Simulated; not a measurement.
C$_{2}$H$_{5}$BO, SMILES `OC1BC1`, relaxed with RKS PBE0-D4/def2-TZVP in the Gaussian-basis code of the program from a PBE-D4/def2-SVP geometry. The force threshold is 0.005 eV/Å; the program also tests the step.

Total charge 0; spin multiplicity 1.

Start:

```xyz
9

O     0.153   -0.255   -1.717
C     0.448    0.164   -0.414
B     0.514   -0.803    0.775
C    -0.600    0.258    0.732
H    -0.276    0.495   -2.170
H     1.153    1.024   -0.331
H     0.885   -1.845    1.255
H    -1.577   -0.253    0.599
H    -0.701    1.215    1.270
```

| step | energy (eV) | largest force (eV/Å) | largest move (Å) |
| --- | --- | --- | --- |
| 1 | -4872.7684 | 0.613 | 0.000 |
| 2 | -4872.8043 | 0.246 | 0.032 |
| 3 | -4872.8092 | 0.063 | 0.012 |
| 4 | -4872.8098 | 0.051 | 0.011 |
| 5 | -4872.8107 | 0.070 | 0.025 |
| 6 | -4872.8109 | 0.038 | 0.014 |
| 7 | -4872.8110 | 0.012 | 0.005 |
| 8 | -4872.8110 | 0.004 | 0.003 |

End:

```xyz
9

O     0.164   -0.248   -1.690
C     0.463    0.176   -0.393
B     0.502   -0.805    0.774
C    -0.601    0.248    0.717
H    -0.322    0.456   -2.128
H     1.149    1.025   -0.330
H     0.891   -1.818    1.246
H    -1.575   -0.207    0.525
H    -0.672    1.172    1.280
```

It took 24 s on 2 threads of an Arm Neoverse V1 on a shared host, with 0.27 GiB of host memory at the peak.
